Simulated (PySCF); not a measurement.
B(Cl)3(OH2) (BCl₃H₂O), SMILES ClB(Cl)Cl.O (of its parts, which are bonded in the computed structure), neutral, multiplicity 1.

Geometry: ωB97X-D3(BJ)/def2-SVP. The structure was generated by enumeration; whether it is a known compound was not checked.

Two levels are set side by side: PBE/def2-TZVP (PySCF) and r2SCAN/def2-TZVP (PySCF). Same geometry, gas phase. Differences are taken from unrounded values.

```json
[
 {"quantity": "orbital gap (eV)", "r2SCAN": "6.55", "PBE": "5.56", "PBE minus r2SCAN": "-0.99"},
 {"quantity": "highest occupied level (eV)", "r2SCAN": "-7.29", "PBE": "-6.93", "PBE minus r2SCAN": "0.36"},
 {"quantity": "lowest empty level (eV)", "r2SCAN": "-0.73", "PBE": "-1.37", "PBE minus r2SCAN": "-0.64"},
 {"quantity": "dipole moment (D)", "r2SCAN": "4.70", "PBE": "4.55", "PBE minus r2SCAN": "-0.15"},
 {"quantity": "mean polarisability (bohr³)", "r2SCAN": "56.3", "PBE": "58.3", "PBE minus r2SCAN": "2.0"}
]
```

Rough cost on one machine, each run with all the roots and properties that it gave: r2SCAN against PBE about 3 times.
